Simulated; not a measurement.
`C=C[SiH](O)I` + fluoromethane → `O[SiH](I)CF` + ethylene  (formal exchange of groups at the Si–C bond)

Computed with an electronic-structure code on PBE0-D4/def2-TZVP structures; ΔE is electronic, products minus reactants. CCSD(T)/CBS adds triple-zeta CCSD(T) − MP2 to the extrapolated MP2 energy (def2 sets, frozen cores). This one scheme is used for every species. DFT in def2-TZVPP. B3LYP here is the variant with VWN-RPA as its local correlation; programs differ in this. Elements past krypton have def2 core potentials. For I outer-core shells are correlated without core-valence functions, which leaves a few kJ/mol of doubt a bond. Each species was taken in one conformer, which may not be the lowest.

```tsv
level	ΔE (kcal/mol)
PBE-D4	5.2
PBE0-D4	5.9
B3LYP-D4	5.7
PBE0	5.4
```

Problem. What does CCSD(T)/CBS give? (Estimate.)

Solution. The program gave: +6.0 kcal/mol. The listed levels differ from it by -0.8, -0.1, -0.3, -0.6 kcal/mol.

Largest T1 diagnostic among the species: 0.011.

The D4 term adds +0.8 kcal/mol with B3LYP and +0.4 kcal/mol with PBE0; it sums over pairs of atoms, weighted by their polarisabilities, and B3LYP, whose exchange is more repulsive, gets the larger term. From PBE to PBE0 (25 % exact exchange), in def2-TZVPP and without D4, ΔE moves by +0.7 kcal/mol.

CCSD(T)/CBS has its own doubt, a few kJ/mol and more with outer-core shells, so smaller differences from it don't rank the levels.

Wall times of runs on species here (5 to 10 atoms): PBE-D4/def2-TZVPP single point (4 runs), 0.65 to 2.6 s each; B3LYP-D4/def2-TZVPP single point (4 runs), 0.8 to 4.6 s each; PBE0-D4/def2-TZVP vibrational analysis (3 runs), 7.5 s to 2.5 min each; CCSD(T)/def2-TZVPP single point (4 runs), 1.5 s to 4.1 min each. They ran on 2 to 4 threads of AMD EPYC 7R13 or Arm Neoverse V2 (where recorded). Some hosts were shared, and the program was a development build.
